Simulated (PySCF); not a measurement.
Compound: C₉H₈ (charge +1 and doublet state).
Cartesian coordinates in Å at the GFN2-xTB level; atoms count from 1:
```
atom  x, y, z in Å
C1     4.1519    1.5631   -0.5787
C2     3.6196    0.4858   -0.5897
C3     2.9811   -0.8085   -0.6049
C4     1.5761   -0.7697   -0.3648
C5     0.3753   -0.7146   -0.1561
C6    -0.9822   -0.7034    0.0751
C7    -1.6946    0.4517    0.3010
C8    -3.0905    0.4541    0.5373
C9    -3.7864    1.5928    0.7598
H10    4.6349    2.4971   -0.5723
H11    3.4553   -1.4622    0.1442
H12    3.1667   -1.2983   -1.5738
H13   -1.4864   -1.6635    0.0731
H14   -1.1731    1.4012    0.2986
H15   -3.6033   -0.4995    0.5355
H16   -4.8487    1.5782    0.9377
H17   -3.3030    2.5573    0.7681
```

The hyperfine couplings belong to this conformer and change with its torsions.

As a line formula: `[CH+]=[C]CC#C/C=C/C=C` [radical] (charge +1).

Computed with UKS B3LYP, pcH-1 on C H, non-relativistic, mean-field spin-orbit, GIAO (PySCF). One conformer (not necessarily the lowest) at the GFN2-xTB geometry, without solvent, vibrations or thermal averaging. A GFN2-xTB geometry isn't a minimum of the functional, and hyperfine couplings can be far from their values at a DFT geometry, by a factor of two or more for some ions and for spin on atoms past the first row. No stability test was run, so a lower SCF solution isn't excluded.

(1) What is the g tensor, term by term?

(2) At 33.886 GHz, how far is the centre of the isotropic spectrum from where a free electron (g = 2.002319) resonates?

(3) What effective moment and Curie constant follow for a powder?

(4) What are the electron Larmor frequencies g μB B/h along the three axes at 3350 mT?

(5) In a frozen sample, at which fields do the three g values resonate at 9.5, 34, 94 and 263 GHz (hyperfine left aside), and which band first spreads them over more than twice a line width of 1.0 mT?

Answers

(1) 
```json
{"Δg (ppm)": "relativistic mass correction", "1": "-142", "2": "-142", "3": "-142"}
{"Δg (ppm)": "gauge correction", "1": "1", "2": "25", "3": "35"}
{"Δg (ppm)": "orbital Zeeman/spin–orbit", "1": "1", "2": "1022", "3": "1884"}
{"Δg (ppm)": "total", "1": "-140", "2": "905", "3": "1778"}
```

So g = 2.00218, 2.00322, 2.00410 and g_iso = 2.00317; the tensor is rhombic: the two nearest values differ by 46 % of g3 − g1. Axes: g2 points within 3° of the C9–H17 bond.

(2) B = hν/(g μB) with μB/h = 13.99624 MHz/mT gives 1209.14 mT for the free electron and 1208.63 mT at g_iso, 0.51 mT lower.

(3) With the mean of g² = 4.0127 and S(S+1) = 0.75: μ_eff = √(⟨g²⟩S(S+1)) = 1.735 μB and χT = 0.12505·⟨g²⟩·S(S+1) = 0.376 cm³ K/mol (cgs; spin-Hamiltonian part alone).

(4) 93.8770, 93.9260, 93.9670 GHz for g1, g2 and g3, a range of 89.9 MHz.

(5) 
| band | GHz | B(g3) mT | B(g2) mT | B(g1) mT | spread mT |
| --- | --- | --- | --- | --- | --- |
| X | 9.5 | 338.68 | 338.83 | 339.01 | 0.32 |
| Q | 34.0 | 1212.13 | 1212.66 | 1213.29 | 1.16 |
| W | 94.0 | 3351.18 | 3352.64 | 3354.39 | 3.21 |
| J | 263.0 | 9376.17 | 9380.25 | 9385.15 | 8.98 |

The spread grows in proportion to the frequency. W band is the first where it exceeds 2.0 mT.

The largest Mulliken spin populations are on C9 (+0.38), C4 (+0.30), C7 (+0.18) and C6 (+0.17). Four atoms exceed +0.15.

The HOMO–LUMO gaps are 3.90 eV among the α and 1.53 eV among the β orbitals.

Time: 96 s (grids of density and orbitals included); peak memory 1.1 GiB. Hardware: one thread, Arm Neoverse V1 (aarch64), shared host with 32 logical CPUs at a one-minute load of 9.0.

The SMILES draws the unpaired electron on C2; the largest computed Mulliken spin population is on C9 (0.38 against 0.01).
